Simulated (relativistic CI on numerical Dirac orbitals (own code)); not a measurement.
Radial Dirac CI calculation of Am³⁺: levels, rates and radial parameters.

Command:

```sh
python run_levels.py task.json out
```

Input:

```
atom Am  Z=95  charge=3  electrons=92
nucleus A=243  rms_radius_fm=5.9048
hamiltonian dirac-coulomb  breit=on  qed=on  c_scale=1
orbitals kli  potential=per-configuration
slater_scale 0.85
correlation p86
mixing on
configurations
  [Rn] 5f6
  [Rn] 5f5 6d
  [Rn] 5f4 6d2
  [Rn] 5f5 7s
  [Rn] 5f5 7p
  [Rn] 5f5 5g
  [Rn] 5f4 6d 7s
  [Rn] 5f4 7s2
  [Rn] 5f5 8s
  [Rn] 5f5 7d
  [Rn] 5f5 9s
end
```

Hardware: one thread of Intel Xeon 6975P-C, on a shared host. Rates were computed among at most 500 levels.

(1) How large is the problem, and how long does it take?

## Answers

(1) 15677 determinants at the lowest M give 15677 levels; 114 SCF iterations in all; about 30 s of CPU and 0.86 GiB at the peak.
